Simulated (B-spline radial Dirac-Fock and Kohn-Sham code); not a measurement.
# Pa⁺: non-radiative channels of the M3 vacancy

System: protactinium as Pa⁺, [Rn] 5f2 7s2.

Method: independent-particle radiative and Coulomb Auger rates from relativistic LDA hole-state orbitals, with Dirac-Fock energies. Computed with a radial atomic solver. Kinetic energies are configuration averages from the vacuum level; the two-hole energies are estimated from single-hole states.

```
transition  kinetic energy (eV)  width (meV)  share (%)
   M3-M4N6                146.7          196        1.9
   M3-M4N7                155.2          282        2.7
   M3-M5N6                311.7         2670       25.4
   M3-M5N7                323.9         3250       31.0
   M3-M4O3                336.5          132        1.3
   M3-M5O1                386.3          292        2.8
   M3-M5O2                451.6          304        2.9
   M3-M5O3                503.7          325        3.1
   M3-M5O4                603.2          106        1.0
   M3-M5O5                611.3          156        1.5
   M3-N3N3               2107.4          130        1.2
   M3-N3N4               2367.9          196        1.9
   M3-N3N5               2411.1          253        2.4
   M3-N3N6               2751.2          190        1.8
   M3-N3N7               2762.2          218        2.1
   M3-N6N7               3404.7          225        2.1
```

Coster-Kronig rates are the weakest part of this model and often come out 1.5 to 2.5 times too large. The listed channels hold 85 % of the non-radiative rate. Summed by principal shells, of 10.5 eV in all: MMN 61.0 %, MNN 17.9 %, MMO 14.4 %, MNO 4.0 %, MMP 1.9 %, MNP 0.4 %.
